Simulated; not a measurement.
The lanthanum ion La2+, configuration [Kr] 4d10 5s1 5p6 5d1 6p1 (not the ground configuration). Method: Dirac Kohn-Sham, PBEsol, spin-unpolarised, spherical densities, finite nucleus; open shells fill j = l - 1/2 first; Fermi nuclear charge, rms radius 4.855 fm; computed with a radial shooting solver on a logarithmic mesh with Libxc functionals.

Normalised radial functions P(r) = r R(r) (large component), r in bohr:

```
   r/bohr * 5p1/2, o 6p1/2 (the largest magnitude, 0.847, reaches the edge; | marks zero, & curves that meet)
 0.002962                             &
 0.004015                             &
 0.005485                             o*
 0.007433                             o*
  0.01007                             |&
  0.01365                             |o*
   0.0185                             |o *
  0.02508                             | o *
  0.03399                             | o   *
  0.04606                             |  o   *
  0.06243                             |  o  *
   0.0846                             |o  *
   0.1156                           *o|
   0.1566                     *    o  |
   0.2123                   *     o   |
   0.2877                          * o|
   0.3899                             |   o    *
   0.5285                             |     o        *
   0.7162                             | o    *
   0.9707                 *     o     |
    1.315  *                o         |
    1.783  *                      o   |
    2.416             *               |       o
    3.301                       *     |                o
    4.474                            *|                o
    6.063                             *        o
    8.217                             *  o
    11.14                             &
```

5p1/2: eigenvalue -41.969 eV, 3 radial nodes at r = 0.105, 0.316, 0.804 bohr, <r> = 1.69 bohr, 90 % of the charge inside 2.44 bohr. 6p1/2: eigenvalue -12.055 eV, 4 radial nodes at r = 0.105, 0.314, 0.782, 2.01 bohr, <r> = 4.13 bohr, 90 % of the charge inside 5.86 bohr.

Timing: the run behind this took 0.22 s on one thread (processor not recorded).
